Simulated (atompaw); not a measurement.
## Building the PAW (atompaw) potential for B (PBEsol, scalar-relativistic).

boron (B), PAW, made with atompaw 4.2.0.5 (PBEsol, scalar-relativistic). Core [He], reference 2s2 2p1. Waves: 2s (bound): rc 3.00 bohr; 2s channel at 1.8 Ry: rc 1.90 bohr; 2p (bound): rc 3.00 bohr; 2p channel at 4.65 Ry: rc 3.00 bohr. Local part: troulliermartins scheme with l = 2 at 0.5 Ry, radius 2.80 bohr. Core correction: smooth core density matched at 1.80 bohr. Augmentation charge: sinc compensation charge, radius 2.55 bohr; PAW radius 3.00 bohr; waves and projectors: custom rrkj gramschmidtortho.

(1) Does the generator finish with these settings?

## Answers

(1) No. atompaw 4.2.0.5 stopped with "atompaw: The overlap operator has at least one negative eigenvalue!": the overlap operator built from these waves and projectors is not positive definite.

Time and hardware: the atompaw run behind this lasted 0.56 s of wall time on one thread (processor not recorded).
